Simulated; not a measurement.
`BC#CN` + `CN[SiH3]` → `BN(C)[SiH3]` + `C#CN` at 600 K and 1 bar (ligand exchange at a B–C bond).

Isolated molecules relaxed with PBE0-D4/def2-TZVP; ΔE leaves out vibrations. CBS: MP2 limit from def2 TZ/QZ plus the TZ coupled-cluster correction, frozen cores. This one scheme is used for every species. One conformer a species, not always the lowest.

```json
{"species": "`BC#CN`", "CCSD(T)/CBS energy (Eh)": "-157.93223", "H − E (kJ/mol)": "195.5", "S (J/(mol·K))": "354.9"}
{"species": "`CN[SiH3]`", "CCSD(T)/CBS energy (Eh)": "-386.04948", "H − E (kJ/mol)": "257.3", "S (J/(mol·K))": "374.7"}
{"species": "`BN(C)[SiH3]`", "CCSD(T)/CBS energy (Eh)": "-411.47782", "H − E (kJ/mol)": "300.3", "S (J/(mol·K))": "413.5"}
{"species": "`C#CN`", "CCSD(T)/CBS energy (Eh)": "-132.52893", "H − E (kJ/mol)": "151.8", "S (J/(mol·K))": "303.8"}
```

H − E and S are ideal-gas, rigid-rotor, harmonic terms from PBE0-D4/def2-TZVP, for one conformer and one mirror image of each species. 1 Eh = 2625.50 kJ/mol, R = 8.31446 J/(mol·K).

**Question.** By hand: ΔE, ΔH, ΔS and ΔG.

**Answer.** ΔE = (-411.47782) + (-132.52893) − (-157.93223) − (-386.04948) = -0.02504 Eh = -65.7 kJ/mol. Δ(H − E) = 300.3 + 151.8 − 195.5 − 257.3 = -0.7, so ΔH = -66.4 kJ/mol. ΔS = 413.5 + 303.8 − 354.9 − 374.7 = -12.3 J/(mol·K). ΔG = -66.4 − 600 × (-12.3)/1000 = -59.0 kJ/mol.

**Question.** By hand: the equilibrium constant, and the temperature at which ΔG would vanish if ΔH and ΔS stayed fixed.

**Answer.** log₁₀ K = −ΔG/(RT ln 10) = 5.1. ΔG = 0 at ΔH/ΔS = 5398 K, far beyond where these terms or the molecules hold.

The number of gas molecules stays the same, so ΔS is small and ΔH decides. A doubt of 5 kJ/mol in ΔE shifts log₁₀ K by 0.4 here. Other conformers and mirror images would add mixing entropy, several J/(mol·K) or more a flexible species. These are equilibria of isolated gas molecules and say nothing of rates. Largest T1 diagnostic: 0.015 (customary marks: 0.02 for closed shells, 0.045 for open ones).

Wall-clock times of runs on species here (6 to 12 atoms): PBE0-D4/def2-TZVP relaxation (4 runs), 4.1 to 52 s each; PBE0-D4/def2-TZVP vibrational analysis (4 runs), 15 s to 3.8 min each. They ran on 2 threads of Arm Neoverse V2 (where recorded). Some hosts were shared, so the times are rough. The program was a development build.
